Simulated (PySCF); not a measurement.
C6H6O, SMILES C#CCC1=CCO1. Heavy atoms are numbered as in [CH:1]#[C:2][CH2:3][C:4]1=[CH:5][CH2:6][O:7]1. Hydrogens are named by the atom that carries them.

The structure is a stationary point at B3LYP-D3(BJ)/def2-SVP. This is a generated structure with no PubChem entry under its InChIKey; it may be hypothetical. The values are those of a single conformer.

Method: PBE/def2-TZVP run with PySCF.

ESP charges are fitted to the potential on shells at 1.4 to 2.0 van der Waals radii. Atomic charges (e), one atom of each kind:

| atom | Löwdin | meta-Löwdin | ESP fit | IAO |
|---|---|---|---|---|
| C1 (CH) | -0.10 | -0.22 | -0.67 | -0.24 |
| C2 | -0.10 | -0.03 | 0.42 | -0.02 |
| C3 (CH2) | -0.21 | -0.23 | (withheld) | -0.30 |
| C4 | -0.26 | 0.21 | (withheld) | 0.22 |
| C5 (CH) | -0.19 | -0.27 | -0.55 | -0.30 |
| C6 (CH2) | -0.24 | 0.00 | 0.06 | -0.05 |
| O7 | 0.24 | -0.34 | (withheld) | -0.36 |
| H on C1 | 0.13 | 0.17 | (withheld) | 0.20 |
| H on C3 | 0.17 | 0.16 | 0.26 | 0.19 |
| H on C5 | 0.13 | 0.13 | (withheld) | 0.16 |
| H on C6 | 0.13 | 0.13 | 0.10 | 0.16 |

Some entries are withheld; supply them. (Estimate from the structure and the level; the computed values follow.)


- C3 (CH2), ESP fit: -0.76
- C4, ESP fit: 0.54
- O7, ESP fit: -0.33
- H on C1, ESP fit: 0.36
- H on C5, ESP fit: 0.22

Give the Mayer and Wiberg (Löwdin basis) orders of the bonds. (Estimate from the structure and the level; the computed values follow.)


```
bond   Mayer  Wiberg
-----  -----  ------
C1–C2   2.69    2.96
C2–C3   1.20    1.28
C3–C4   1.00    1.19
C4–C5   1.73    1.84
C5–C6   1.07    1.22
C4–O7   1.11    1.50
C6–O7   0.98    1.30
```
